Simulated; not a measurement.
Input (CCSD(T)/aug-cc-pVDZ):

Input:
```yaml
crystal:
  periodic: [false, false, false]
  atoms:
    - {symbol: C, position_ang: [-1.94066977, -0.20121438, -0.31648920]}
    - {symbol: C, position_ang: [-0.62923603, -0.04730212, 0.46914420]}
    - {symbol: C, position_ang: [0.51162928, 0.04847064, -0.49660367]}
    - {symbol: O, position_ang: [1.82473023, 0.25090033, 0.33402368]}
    - {symbol: H, position_ang: [-1.93813166, -1.10196070, -0.93088562]}
    - {symbol: H, position_ang: [-2.12155977, 0.66026270, -0.95969761]}
    - {symbol: H, position_ang: [-2.76997795, -0.27577569, 0.38432706]}
    - {symbol: H, position_ang: [-0.66563911, 0.85062281, 1.08836225]}
    - {symbol: H, position_ang: [-0.49501407, -0.91382610, 1.12395151]}
    - {symbol: H, position_ang: [0.50525323, 0.94365504, -1.11189190]}
    - {symbol: H, position_ang: [0.68600474, -0.84917172, -1.08515396]}
    - {symbol: H, position_ang: [2.64514613, 0.25645477, -0.19366755]}
    - {symbol: H, position_ang: [1.90573590, -0.37718851, 1.07615838]}
basis:
  gaussian:
    orbitals: aug-cc-pVDZ
total_charge: 1
magnetization: {spin_polarized: false}
correlation: {method: ccsd_t, electrons: outside_noble_gas}
output: {forces: true}
```

Output:

```
Functional definition: HF
integrals: 0.65 GiB planned
1686 factors; integrals over basis functions are off by at most 6.6e-4 eV
mean field: 0.77 GiB planned
mean field evaluation 1: about -5257.7327 eV, gradient 5.3e1 eV
mean field evaluation 2: about -5257.7898 eV, gradient 5.3e1 eV
mean field evaluation 4: about -5264.2603 eV, gradient 3.8e0 eV
mean field evaluation 8: about -5264.3172 eV, gradient 2.6e-1 eV
mean field evaluation 16: about -5262.9583 eV, gradient 2.4e1 eV
mean field -5264.31752535 eV, -193.4601007739 hartree, gradient 2.1e-6 eV, S^2 0.000000; 0 other end points of the search recorded, 0 dependent functions left out
4 core orbitals not correlated
reference -5264.31752535 eV, -193.4601007739 hartree; 13, 13 occupied and 156, 156 virtual orbitals, 1686 factors
densities: 4.03 GiB planned
second order -17.57291476 eV of doubles, -0.00000000 eV of singles
coupled cluster: 2.03 GiB planned
cycle   1  -18.46062573 eV  change   -8.9e-1 eV  update   8.4e-2
cycle   2  -18.91607337 eV  change   -4.6e-1 eV  update   2.4e-2
cycle   3  -18.99882123 eV  change   -8.3e-2 eV  update   1.0e-2
cycle   4  -18.99760143 eV  change    1.2e-3 eV  update   2.3e-3
cycle   5  -18.99794989 eV  change   -3.5e-4 eV  update   8.7e-4
cycle   6  -18.99812942 eV  change   -1.8e-4 eV  update   2.9e-4
cycle   7  -18.99802489 eV  change    1.0e-4 eV  update   1.2e-4
cycle   8  -18.99800069 eV  change    2.4e-5 eV  update   4.3e-5
cycle   9  -18.99800144 eV  change   -7.5e-7 eV  update   1.5e-5
cycle  10  -18.99799677 eV  change    4.7e-6 eV  update   4.9e-6
perturbative correction -0.56180242 eV, -0.0206458581 hartree
the calculation of the forces begins
Total energy: -5283.87732453 eV, -194.1789101358 hartree
Atom 0 at    -1.940670    -0.201214    -0.316489 Å, force     0.117691     0.014326     0.033774 eV/Å
Atom 1 at    -0.629236    -0.047302     0.469144 Å, force    -0.135351    -0.015267     0.099876 eV/Å
Atom 2 at     0.511629     0.048471    -0.496604 Å, force     0.255503    -0.044284     0.029580 eV/Å
Atom 3 at     1.824730     0.250900     0.334024 Å, force    -0.112673     0.265734     0.099437 eV/Å
Atom 4 at    -1.938132    -1.101961    -0.930886 Å, force     0.018853    -0.412534    -0.272917 eV/Å
Atom 5 at    -2.121560     0.660263    -0.959698 Å, force    -0.066872     0.396597    -0.287935 eV/Å
Atom 6 at    -2.769978    -0.275776     0.384327 Å, force    -0.358597    -0.032141     0.315126 eV/Å
Atom 7 at    -0.665639     0.850623     1.088362 Å, force    -0.004367     0.387350     0.252394 eV/Å
Atom 8 at    -0.495014    -0.913826     1.123952 Å, force     0.068521    -0.364306     0.263255 eV/Å
Atom 9 at     0.505253     0.943655    -1.111892 Å, force     0.017533     0.408334    -0.258835 eV/Å
Atom 10 at     0.686005    -0.849172    -1.085154 Å, force     0.070492    -0.396906    -0.254321 eV/Å
Atom 11 at     2.645146     0.256455    -0.193668 Å, force     0.070963    -0.089365    -0.034766 eV/Å
Atom 12 at     1.905736    -0.377189     1.076158 Å, force     0.058304    -0.117539     0.015331 eV/Å
Dipole moment:     1.117797    -0.117636     0.031979 e Å
```

It need not be the lowest isomer of its formula.
